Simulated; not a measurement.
Gas-phase electronic energies from the program, PBE0-D4/def2-TZVP geometries. CCSD(T)/CBS adds triple-zeta CCSD(T) − MP2 to the extrapolated MP2 energy (def2 sets, frozen cores). This one scheme is used for every species. DFT in def2-TZVPP. B3LYP here is the variant with VWN-RPA as its local correlation; programs differ in this. HSE06 is defined as in plane-wave codes. One conformer a species, not always the lowest.

Consider the ligand exchange at the Al–O bond: `B[O][Al]([Cl])[Cl]` + `CCO` → `CC[O][Al]([Cl])[Cl]` + `BO`.

`B[O][Al]([Cl])[Cl]`:

```xyz
7

B    -0.818   -1.373   -0.094
O    -0.131   -0.227   -0.028
Al    0.715    1.200    0.079
Cl    0.049    2.863   -0.955
Cl    2.422    1.290    1.244
H    -1.686   -1.584    0.709
H    -0.552   -2.168   -0.955
```

`CCO`:

Z-matrix (Å, degrees):
```
C
C 1 1.513
H 1 1.092 2 110.6
H 1 1.093 2 110.8 3 120.4
H 1 1.095 2 111.1 3 -120.1
O 2 1.413 1 112.9 3 56.8
H 2 1.099 1 110.2 3 -178.8
H 2 1.093 1 110.3 3 -60.9
H 6 0.961 2 108.2 1 58.8
```

`CC[O][Al]([Cl])[Cl]`:

```xyz
11

C    -1.037   -0.882    0.922
C     0.367   -0.360    0.721
O     0.353    0.866    0.028
Al    0.734    1.360   -1.516
Cl    1.476    0.008   -2.912
Cl    0.467    3.347   -2.039
H    -1.019   -1.805    1.506
H    -1.513   -1.096   -0.038
H    -1.646   -0.147    1.452
H     0.846   -0.189    1.691
H     0.972   -1.102    0.185
```

`BO`:

Cartesian coordinates in Å:
```
B -0.250 -0.233 0.246
O 0.878 0.082 -0.421
H -0.246 -1.260 0.859
H -1.205 0.496 0.213
H 0.823 0.915 -0.896
```

```
             level  ΔE (kcal/mol)  difference from CCSD(T)/CBS
         r2SCAN-D4           -1.7                         -0.2
          B3LYP-D4           -1.7                         -0.2
          HSE06-D4           -1.8                         -0.3
           r2SCANh           -1.3                          0.2
           r2SCAN0           -1.0                          0.5
RPA@PBE/def2-TZVPP           -2.2                         -0.7
     CCSD/def2-SVP           -2.5                         -1.0
  CCSD(T)/def2-SVP           -2.9                         -1.4
   CCSD/def2-TZVPP           -1.3                          0.2
     MP2/CBS(def2)           -1.8                         -0.3
       CCSD(T)/CBS           -1.5                            0
```

Largest T1 diagnostic among the species: 0.014.

At CCSD(T), def2-SVP lies −1.4 kcal/mol from the extrapolated value and def2-TZVPP −0.3 kcal/mol. Leaving LDA and LC-ωPBE aside and taking each functional with its dispersion term where it has one, the values, not all of them listed here, spread over 1.5 kcal/mol, from PBE-D4 to BHLYP-D4. LDA lies −0.8 kcal/mol from PBE without D4. In def2-TZVPP, CCSD(T) changes the Hartree–Fock value by −2.7 kcal/mol (the triples alone add −0.5 kcal/mol) and MP2 changes it by −3.0 kcal/mol.

CCSD(T)/CBS has its own doubt, a few kJ/mol and more with outer-core shells, so smaller differences from it don't rank the levels.

Wall times of runs on species here (5 to 11 atoms): HSE06-D4/def2-TZVPP single point, 0.86 s on 2 threads; CCSD(T)/def2-SVP single point (4 runs), 0.3 to 5.5 s each on 2 to 4 threads; BHLYP-D4/def2-TZVPP single point (4 runs), 0.66 to 4.5 s each on 2 to 4 threads; r2SCAN-D4/def2-TZVPP single point (4 runs), 1.5 to 7 s each on 2 to 4 threads; PBE0-D4/def2-TZVP relaxation (4 runs), 3.9 to 33 s each on 2 to 4 threads; PBE0-D4/def2-TZVP vibrational analysis (4 runs), 13 s to 3.1 min each on 2 to 4 threads. They ran on Arm Neoverse V1 or Intel Xeon at 2.8 GHz (where recorded). Some hosts were shared with other jobs. The program was a development build.
